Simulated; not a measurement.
Mulliken charges of `C=C=[C](F)[SnH3]` from B3LYP/def2-TZVPP (PBE0-D4/def2-TZVP geometry).

```json
{"atom": "C1", "x (Å)": "-1.314", "y (Å)": "1.522", "z (Å)": "-1.106", "charge (e)": "-0.209"}
{"atom": "C2", "x (Å)": "-0.652", "y (Å)": "0.421", "z (Å)": "-0.892", "charge (e)": "0.018"}
{"atom": "C3", "x (Å)": "0.035", "y (Å)": "-0.639", "z (Å)": "-0.587", "charge (e)": "-0.100"}
{"atom": "F4", "x (Å)": "0.129", "y (Å)": "-1.682", "z (Å)": "-1.451", "charge (e)": "-0.205"}
{"atom": "Sn5", "x (Å)": "1.079", "y (Å)": "-0.874", "z (Å)": "1.266", "charge (e)": "0.598"}
{"atom": "H6", "x (Å)": "-2.360", "y (Å)": "1.615", "z (Å)": "-0.827", "charge (e)": "0.126"}
{"atom": "H7", "x (Å)": "-0.846", "y (Å)": "2.379", "z (Å)": "-1.580", "charge (e)": "0.126"}
{"atom": "H8", "x (Å)": "0.464", "y (Å)": "-2.245", "z (Å)": "2.071", "charge (e)": "-0.118"}
{"atom": "H9", "x (Å)": "0.811", "y (Å)": "0.541", "z (Å)": "2.172", "charge (e)": "-0.117"}
{"atom": "H10", "x (Å)": "2.738", "y (Å)": "-1.090", "z (Å)": "0.937", "charge (e)": "-0.118"}
```

Task: By hand: the dipole of these point charges (1 e Å = 4.8032 D).

Result: Σ q r = (0.002, 0.409, 0.416) e Å, of length 0.583 e Å = 2.80 D.

Task: How does the dipole of the full density compare? (An estimate is asked.)

Result: Computed: (-0.043, 0.289, 0.206) e Å, 1.72 D; the point charges give 1.63 times that, at 12° from its direction.

Point charges leave out the atoms' own dipoles, such as those of lone pairs, and Mulliken's split depends on the basis, so the two needn't agree.

B3LYP here is the variant with VWN-RPA as its local correlation; programs differ in this.

Wall-clock times of runs on this molecule (10 atoms): PBE0-D4/def2-TZVPP single point, 1.9 s; PBE0-D4/def2-TZVP relaxation, 50 s. They ran on 4 threads of AMD EPYC 9R45. The hosts were shared, so the times are rough. The program was a development build.
